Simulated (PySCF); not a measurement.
Proton-shift isomers of O=C1CC=CC1. All species are isolated molecules in the gas phase. One relaxed conformer stands for each flexible species; it need not be the lowest. Strings in code marks are SMILES.

These are ωB97X-D3(BJ)/def2-TZVP // B3LYP-D3(BJ)/def2-TZVP run with PySCF 2.14.0 values and carry that method's errors. All candidates: neutral, multiplicity 1. Excitations are Tamm–Dancoff values on a coarser integration grid. The basis has no diffuse functions, so Rydberg states are missing or too high.

```
Property                Value
-------------------  --------
HOMO–LUMO gap        11.38 eV
S1 excitation (TDA)   4.41 eV
T1 excitation (TDA)   3.88 eV
```

Problem. Say which member has these values.
(A) `OC1=CC=CC1` (H–O–C–C torsion 180°)
(B) `O=C1CC=CC1`
(C) `O=C1C=CCC1`

Solution. B, `O=C1CC=CC1`. The others give `O=C1C=CCC1`: 10.45 eV, 4.14 eV, 3.67 eV; `OC1=CC=CC1` (H–O–C–C torsion 180°): 9.90 eV, 5.20 eV, 3.09 eV
